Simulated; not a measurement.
A set of 12 reactions (group exchange), with CCSD(T)/CBS values in kJ/mol:

```tsv
reaction	ΔE
`C/C([SiH3])=C\N` + `C[O][GeH2][CH3]` → `C[O][GeH]([CH3])[SiH3]` + `C/C=C/N`	-1.4
`Cl[SiH2][ZnH]` + `O[SiH3]` → `O[SiH2][SiH2][ZnH]` + HCl	86.0
`N[AsH][TeH]` + `CC` → `CC[AsH]N` + H₂Te	87.0
`[OH][GeH]([F])[CH2]Cl` + `CC=N` → `CC(=N)CCl` + `[OH][GeH2][F]`	5.9
`F[CH2][SnH2][SiH3]` + `S=CS` → `FCC(=S)S` + `[SiH3][SnH3]`	-14.0
`BC(C)=O` + `CNCOC` → `BNCOC` + `CC(C)=O`	-201.7
`C/N=C/[SeH]` + `C=CCO` → `C=C([SeH])CO` + `C=NC`	10.2
`[S]=[Ta]([Cl])([Cl])[Cl]` + CH₄ → `[CH3][Ta](=[S])([Cl])[Cl]` + HCl	164.9
`[F][GeH]([F])[Cl]` + `CC` → `C[CH2][GeH]([F])[Cl]` + H–F	57.4
`[OH][GeH]([OH])[GeH3]` + `F[C@H]1C[C@@H]1F` → `F[C@H]1C[C@@H]1[GeH3]` + `[OH][GeH]([OH])[F]`	-141.8
`[BH2][GeH2][Cl]` + `FCCF` → `[BH2][GeH2][F]` + `FCCCl`	-6.0
`[OH][Al]1[O][SiH2]1` + SiH₄ → `[SiH3][Al]1[O][SiH2]1` + H₂O	116.6
```

Program: an electronic-structure code. Geometries: PBE0-D4/def2-TZVP. ΔE: electronic, gas phase. CCSD(T)/CBS adds triple-zeta CCSD(T) − MP2 to the extrapolated MP2 energy (def2 sets, frozen cores). This one scheme is used for every species. Double bonds are as drawn, so ΔE can hold a change between cis and trans. DFT in def2-TZVPP. B3LYP here is the variant with VWN-RPA as its local correlation; programs differ in this. def2 core potentials past Kr. For As, Ge, Se, Sn, Ta, Te outer-core shells are correlated without core-valence functions, which leaves a few kJ/mol of doubt a bond. Scalar relativity is left out up to krypton. Each species was taken in one conformer, which may not be the lowest. Close contacts that the SMILES don't draw, and that count in the energies: O···B 1.75 Å in `BC(C)=O`.

Question: Give the mean, mean absolute and largest difference (level minus CCSD(T)/CBS, kJ/mol) for: r2SCAN-D4, ωB97M-V, B2PLYP, PBE, r2SCAN, PBE0, B3LYP, HF/def2-TZVPP, SCS-MP2/def2-TZVPP, CCSD/def2-TZVPP, CCSD(T)/def2-TZVPP, HF/def2-QZVPP, MP2/def2-QZVPP, MP2/CBS(def2). (Best estimate.)

Answer: The calculation gave: 
```csv
level,mean,mean absolute,largest
r2SCAN-D4,4.2,7.1,16.9
ωB97M-V,3.4,5.2,11.6
B2PLYP,5.1,5.9,18.7
PBE,3.8,11.2,28.2
r2SCAN,4.7,7.3,18.8
PBE0,2.5,8.3,20.9
B3LYP,7.0,8.3,23.3
HF/def2-TZVPP,6.2,12.2,35.4
SCS-MP2/def2-TZVPP,2.2,6.3,15.1
CCSD/def2-TZVPP,-0.3,3.6,-11.7
CCSD(T)/def2-TZVPP,-0.5,2.7,-10.3
HF/def2-QZVPP,6.3,12.5,38.1
MP2/def2-QZVPP,1.3,5.5,-15.1
MP2/CBS(def2),1.5,6.0,-14.3
```

The largest T1 diagnostic in the set is 0.020, for `[CH3][Ta](=[S])([Cl])[Cl]` (customary mark 0.02).

CCSD(T)/CBS is a level of theory with its own doubt, and the functionals carry their triple-zeta basis error, so these figures describe this set and don't rank the functionals.

Wall times of runs on species here (2 to 15 atoms): PBE0-D4/def2-TZVPP single point (46 runs), 0.15 to 13 s each on 2 to 4 threads; r2SCAN-D4/def2-TZVPP single point (46 runs), 0.45 to 18 s each on 2 to 4 threads; B97M-V/def2-TZVPP single point (35 runs), 0.45 to 29 s each on 2 to 4 threads; MP2/def2-QZVPP single point (34 runs), 3.7 to 45 s each on 2 to 4 threads, plus one NVIDIA H100 GPU for 3 of the runs; PBE0-D4/def2-TZVP relaxation (46 runs), 0.65 to 79 s each on 2 to 4 threads, plus one NVIDIA H100 GPU for 4 of the runs; PBE0-D4/def2-TZVP vibrational analysis (35 runs), 0.8 s to 4.6 min each on 2 to 4 threads, plus one NVIDIA H100 GPU for 2 of the runs. They ran on various AMD EPYC, Arm Neoverse and Intel Xeon processors (where recorded). Some hosts and some GPUs were shared, so the times are rough. The program was a development build.
